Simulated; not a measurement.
`Cl[BH][ZnH]` + `O[SiH3]` → `[SiH3][O][ZnH]` + `BCl` at 400 K and 1 bar (cleavage of the Zn–B bond).

Isolated molecules relaxed with PBE0-D4/def2-TZVP; ΔE leaves out vibrations. CCSD(T)/CBS is the MP2 limit (def2-TZVPP, def2-QZVPP) plus CCSD(T) − MP2 in def2-TZVPP, frozen cores. This one scheme is used for every species. Scalar relativity is left out up to krypton.

```json
{"species": "`Cl[BH][ZnH]`", "CCSD(T)/CBS energy (Eh)": "-2264.14522", "H − E (kJ/mol)": "72.3", "S (J/(mol·K))": "319.6"}
{"species": "`O[SiH3]`", "CCSD(T)/CBS energy (Eh)": "-366.69042", "H − E (kJ/mol)": "120.0", "S (J/(mol·K))": "276.4"}
{"species": "`[SiH3][O][ZnH]`", "CCSD(T)/CBS energy (Eh)": "-2145.08513", "H − E (kJ/mol)": "119.0", "S (J/(mol·K))": "357.0"}
{"species": "`BCl`", "CCSD(T)/CBS energy (Eh)": "-485.78909", "H − E (kJ/mol)": "70.2", "S (J/(mol·K))": "247.0"}
```

H − E and S are ideal-gas, rigid-rotor, harmonic terms from PBE0-D4/def2-TZVP, for one conformer and one mirror image of each species. 1 Eh = 2625.50 kJ/mol, R = 8.31446 J/(mol·K).

By hand: ΔE, ΔH, ΔS and ΔG.

ΔE = (-2145.08513) + (-485.78909) − (-2264.14522) − (-366.69042) = -0.03858 Eh = -101.3 kJ/mol. Δ(H − E) = 119.0 + 70.2 − 72.3 − 120.0 = -3.1, so ΔH = -104.4 kJ/mol. ΔS = 357.0 + 247.0 − 319.6 − 276.4 = 8.0 J/(mol·K). ΔG = -104.4 − 400 × (8.0)/1000 = -107.6 kJ/mol.

By hand: the equilibrium constant, and the temperature at which ΔG would vanish if ΔH and ΔS stayed fixed.

log₁₀ K = −ΔG/(RT ln 10) = 14.1. ΔH and −TΔS have one sign here, so there is no such temperature.

The number of gas molecules stays the same, so ΔS is small and ΔH decides. A doubt of 5 kJ/mol in ΔE shifts log₁₀ K by 0.7 here. Other conformers and mirror images would add mixing entropy, several J/(mol·K) or more a flexible species. Modes under 60 cm⁻¹, often nearly free rotors, make the harmonic entropy too high. These are equilibria of isolated gas molecules and say nothing of rates. Largest T1 diagnostic: 0.016 (customary marks: 0.02 for closed shells, 0.045 for open ones).

ΔS is within the doubt of such terms, so its sign, and with it that verdict, could turn.

Wall-clock times of runs on species here (4 to 7 atoms): PBE0-D4/def2-TZVPP single point (4 runs), 0.55 to 2.5 s each on 2 to 4 threads; CCSD(T)/def2-TZVPP single point (2 runs), 1.1 to 5.5 s each on 2 threads; MP2/def2-QZVPP single point, 4.3 s on 2 threads; CCSD(T)/def2-QZVPP single point, 6.5 s on 2 threads; PBE0-D4/def2-TZVP relaxation (4 runs), 3.1 to 20 s each on 2 to 4 threads; PBE0-D4/def2-TZVP vibrational analysis (4 runs), 3.1 to 56 s each on 2 to 4 threads. The processor was Arm Neoverse V1 (where recorded). Some hosts were shared with other jobs. The program was a development build.
